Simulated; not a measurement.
Calculated with an electronic-structure code (gas phase, PBE0-D4/def2-TZVP geometries, no zero-point term in ΔE). CCSD(T)/CBS is the MP2 limit (def2-TZVPP, def2-QZVPP) plus CCSD(T) − MP2 in def2-TZVPP, frozen cores. Elements past krypton have def2 core potentials. For Sn outer-core shells are correlated without core-valence functions, which leaves a few kJ/mol of doubt a bond. One conformer a species, not always the lowest.

`N[CH](F)[SnH3]` + `FCS` → `FC[S][SnH3]` + `NCF`  (ligand exchange at the Sn–C bond)

`N[CH](F)[SnH3]`:

Cartesian coordinates in Å:
```
N -0.674 -1.301 -0.595
C -0.329 -0.528 0.523
F 0.622 -1.160 1.363
Sn 0.492 1.394 -0.083
H -1.112 -2.182 -0.357
H 0.094 -1.461 -1.232
H -1.212 -0.386 1.150
H 1.372 2.093 1.200
H -0.775 2.435 -0.555
H 1.522 1.095 -1.414
```

`FCS`:

```xyz
6

F    -0.950    1.148   -0.343
C    -0.375   -0.099   -0.274
S     0.597   -0.341    1.208
H     0.238   -0.239   -1.165
H    -1.170   -0.847   -0.244
H     1.660    0.379    0.817
```

`FC[S][SnH3]`:

```xyz
9

F     1.725   -1.090    0.305
C     0.483   -1.276    0.871
S    -0.278    0.267    1.394
Sn   -0.542    1.288   -0.775
H     0.601   -1.886    1.769
H    -0.139   -1.797    0.141
H    -1.788    2.435   -0.603
H     0.909    2.034   -1.262
H    -0.971    0.026   -1.840
```

`NCF`:

Z-matrix (Å, degrees):
```
C
F 1 1.406
N 1 1.402 2 113.7
H 1 1.092 2 106.1 3 121.3
H 1 1.092 2 106.1 3 -121.3
H 3 1.010 1 112.8 2 62.5
H 3 1.010 1 112.8 2 -62.5
```

```tsv
species	CCSD(T)/CBS(def2) energy (Eh)
`N[CH](F)[SnH3]`	-410.14317
`FCS`	-537.40796
`FC[S][SnH3]`	-752.64074
`NCF`	-194.94856
```

Q: Work out ΔE.

A: ΔE = (-752.64074) + (-194.94856) − (-410.14317) − (-537.40796) = -0.03817 Eh = -1.04 eV.

Largest T1 diagnostic among the species: 0.013.

In def2-TZVPP, CCSD(T) changes the Hartree–Fock value by +0.17 eV (the triples alone add +0.01 eV) and MP2 changes it by +0.12 eV. From PBE to PBE0 (25 % exact exchange), in def2-TZVPP and without D4, ΔE moves by −0.06 eV.

Wall times of runs on species here (6 to 10 atoms): PBE0-D4/def2-TZVPP single point (4 runs), 1.1 to 3.9 s each on 2 to 4 threads; CCSD(T)/def2-TZVPP single point (4 runs), 6 s to 2.4 min each on 2 to 4 threads, plus one NVIDIA H100 GPU for one of the runs; PBE0-D4/def2-TZVP relaxation (4 runs), 8 to 28 s each on 2 to 4 threads, plus one NVIDIA H100 GPU for one of the runs; PBE0-D4/def2-TZVP vibrational analysis (2 runs), 32 to 38 s each on 2 threads. They ran on various AMD EPYC and Arm Neoverse processors. The hosts and some GPUs were shared with other jobs. The program was a development build.
